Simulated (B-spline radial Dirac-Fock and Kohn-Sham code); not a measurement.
## Pa⁺: photoemission with 34.9 eV photons

System: protactinium as Pa⁺ in the configuration [Rn] 5f2 7s2.

The computed values come from a radial B-spline solver: a relativistic central-field model (Hartree-Slater potential of the initial state, Latter tail, multipole expansion of the photon field, Dirac-Fock thresholds). The asymmetry parameter β is from the dipole term alone. Kinetic energies are from the vacuum level. Open shells are spread statistically over j, without multiplet splitting.

```tsv
subshell	electrons	binding (eV)	kinetic (eV)	σ (kb)	β
5f5/2	0.86	13.17	21.73	2380	0.59
5f7/2	1.14	12.56	22.34	3360	0.55
6p3/2	4	31.68	3.22	?	?
7s	2	11.00	23.90	69.5	-0.83
```

Question: What are σ and β for 6p3/2?

Answer: σ = 4900 kb, the largest of all subshells and 46 % of the total, and β = 1.92.

At such low photon energies correlation between channels can change these cross sections by tens of per cent.
